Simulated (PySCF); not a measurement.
**Steps of a relaxation of Dy(C7H7)**

Dy(C7H7) (singlet in the valence; each metal's 4f electrons, 9 of them, lie in its core potential, out of spins and levels). PySCF 2.14.0, RKS PBE0, Dy lcecp-1-SVP with ECP55, C def2-SVP, H def2-SVP; non-relativistic Hamiltonian with scalar-relativistic core potentials where named; density fitting; no spin-orbit coupling. Origin of the start: template. Columns: position (Å) and force (eV/Å). Energies are counted from the last step; some of the 7 steps are shown. Forces carry noise of the integration grid, about 0.01 to 0.03 eV/Å.

Run from Python with OMP_NUM_THREADS=4. Where DIIS fails, smearing, a level shift and second-order steps follow.
It took 60 s on 4 threads of Arm Neoverse V2, with other jobs on the host, from the converged density of the start.

```xyz
15
step 0  E = 0.547 eV
Dy    0.0000    0.0000   -0.7098     0.00    0.00    3.73
C     1.6300    0.0000    1.2739     0.27    0.00   -0.40
C     1.0163    1.2744    1.2739     0.17    0.22   -0.40
C    -0.3627    1.5891    1.2739    -0.06    0.27   -0.40
C    -1.4686    0.7073    1.2739    -0.25    0.12   -0.40
C    -1.4686   -0.7072    1.2739    -0.25   -0.12   -0.40
C    -0.3627   -1.5891    1.2739    -0.06   -0.27   -0.40
C     1.0163   -1.2744    1.2739     0.17   -0.22   -0.40
H     2.7200    0.0000    1.3239     0.10    0.00   -0.14
H     1.6959    2.1266    1.3239     0.06    0.07   -0.14
H    -0.6052    2.6518    1.3239    -0.02    0.09   -0.14
H    -2.4506    1.1802    1.3239    -0.09    0.04   -0.14
H    -2.4506   -1.1801    1.3239    -0.09   -0.04   -0.14
H    -0.6053   -2.6518    1.3239    -0.02   -0.09   -0.14
H     1.6959   -2.1266    1.3239     0.06   -0.07   -0.14
```

```xyz
15
step 2  E = 0.054 eV
Dy    0.0000    0.0000   -0.5049     0.00    0.00    1.16
C     1.6596    0.0000    1.2995    -0.27    0.00   -0.13
C     1.0348    1.2975    1.2995    -0.16   -0.21   -0.13
C    -0.3693    1.6180    1.2995     0.06   -0.26   -0.13
C    -1.4952    0.7201    1.2995     0.24   -0.12   -0.13
C    -1.4953   -0.7201    1.2995     0.24    0.12   -0.13
C    -0.3693   -1.6180    1.2995     0.06    0.26   -0.13
C     1.0347   -1.2975    1.2995    -0.16    0.21   -0.13
H     2.7576    0.0000    1.2691    -0.19    0.00   -0.04
H     1.7194    2.1560    1.2691    -0.12   -0.14   -0.04
H    -0.6136    2.6885    1.2691     0.04   -0.18   -0.04
H    -2.4845    1.1965    1.2691     0.17   -0.08   -0.04
H    -2.4845   -1.1965    1.2691     0.17    0.08   -0.04
H    -0.6137   -2.6885    1.2691     0.04    0.18   -0.04
H     1.7193   -2.1560    1.2691    -0.12    0.14   -0.04
```

```xyz
15
step 4  E = 0.001 eV
Dy    0.0000    0.0000   -0.4446     0.00    0.00   -0.07
C     1.6515    0.0000    1.3058    -0.05    0.00    0.02
C     1.0297    1.2912    1.3058    -0.03   -0.04    0.02
C    -0.3675    1.6101    1.3058     0.01   -0.05    0.02
C    -1.4879    0.7166    1.3058     0.04   -0.02    0.02
C    -1.4880   -0.7165    1.3058     0.04    0.02    0.02
C    -0.3675   -1.6101    1.3058     0.01    0.05    0.02
C     1.0297   -1.2912    1.3058    -0.03    0.04    0.02
H     2.7441    0.0000    1.2541    -0.02    0.00   -0.01
H     1.7110    2.1454    1.2541    -0.01   -0.02   -0.01
H    -0.6106    2.6753    1.2541     0.00   -0.02   -0.01
H    -2.4724    1.1907    1.2541     0.02   -0.01   -0.01
H    -2.4724   -1.1906    1.2541     0.02    0.01   -0.01
H    -0.6107   -2.6753    1.2541     0.00    0.02   -0.01
H     1.7109   -2.1455    1.2541    -0.01    0.02   -0.01
```

Task: Where does the relaxation end?

Result: It converges at step 6 in C7v:
```xyz
15
step 6  E = 0
Dy    0.0000    0.0000   -0.4458
C     1.6491    0.0000    1.3085
C     1.0282    1.2893    1.3085
C    -0.3669    1.6077    1.3085
C    -1.4858    0.7155    1.3085
C    -1.4858   -0.7155    1.3085
C    -0.3670   -1.6077    1.3085
C     1.0282   -1.2893    1.3085
H     2.7410    0.0000    1.2516
H     1.7090    2.1430    1.2516
H    -0.6099    2.6723    1.2516
H    -2.4695    1.1893    1.2516
H    -2.4695   -1.1892    1.2516
H    -0.6100   -2.6723    1.2516
H     1.7089   -2.1430    1.2516
```

Task: How did the contacts change?

Result: 
```tsv
contact	start (Å)	end (Å)
Dy1–C4 (C7H7)	2.567	2.408
Dy1–C7 (C7H7)	2.567	2.408
```


An lcecp potential fixes the number of 4f electrons, so in runs with it no electron can move into or out of that shell.
